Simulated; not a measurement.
Reactions of C3H9BS, SMILES `CBSCC`.

Calculated with an electronic-structure code (gas phase, PBE0-D4/def2-TZVP geometries, no zero-point term in ΔE). CCSD(T)/CBS is the MP2 limit (def2-TZVPP, def2-QZVPP) plus CCSD(T) − MP2 in def2-TZVPP, frozen cores. This one scheme is used for every species, atoms too. DFT in def2-TZVPP. Open shells (•) are unrestricted, without spin–orbit coupling. Spin–orbit coupling would lower the free atoms: a little for B, C, S. Elements past krypton have def2 core potentials. Bonds to I, In are less sure, by a few kJ/mol each and by 10 to 20 or more in all where they break to atoms, as the def2 sets lack core-valence functions. One conformer a species, not always the lowest. Close contacts that the SMILES don't draw, and that count in the energies: S···B 2.35 Å in `CB(C)CS`.

```
                                          reaction  HF/CBS(def2) (kJ/mol)  ωB97X-V (kJ/mol)
               `CBSCC` + `O=CO` → `CBOC=O` + `CCS`                    -33               -12
                               `CBSCC` → `CC(C)BS`                      9                 7
                               `CBSCC` → `CB(C)CS`                     56                41
                               `CBSCC` → `CSB(C)C`                    -35               -42
               `CBSCC` + `O=CO` → `CCOC=O` + `CBS`                     13                20
`CBSCC` + `C[CH2][InH2]` → `C[BH][InH2]` + `CCSCC`                    122               122
               `CBSCC` + `CNC` → `CBN(C)C` + `CCS`                    -47               -49
                   `CBSCC` → B• + 3 C• + 9 H• + S•                   4062              5329
                      `CBSCC` + HI → `CBI` + `CCS`                     14                24
                                 `CBSCC` → `CCBSC`                     15                12
```

(1) Give the CCSD(T)/CBS values in the same order. (An estimate is asked.)

Largest T1 diagnostic: 0.016, for `O=CO`.

Results:

(1) The program gave: -10, 6, 39, -42, 25, 126, -50, 5307, 20, 13 kJ/mol.

Wall times of runs on species here (2 to 15 atoms): PBE0-D4/def2-TZVPP single point (17 runs), 0.35 to 5.5 s each on 2 to 4 threads; MP2/def2-QZVPP single point (15 runs), 7 to 43 s each on 2 to 4 threads, plus one NVIDIA H100 GPU for one of the runs; CCSD(T)/def2-TZVPP single point (17 runs), 0.8 s to 12 min each on 2 to 4 threads, plus one NVIDIA H100 GPU for one of the runs; CCSD(T)/def2-QZVPP single point (2 runs), 2.6 s to 8 min each on 2 threads. They ran on various AMD EPYC, Arm Neoverse and Intel Xeon processors (where recorded). Some hosts and some GPUs were shared, and the program was a development build.
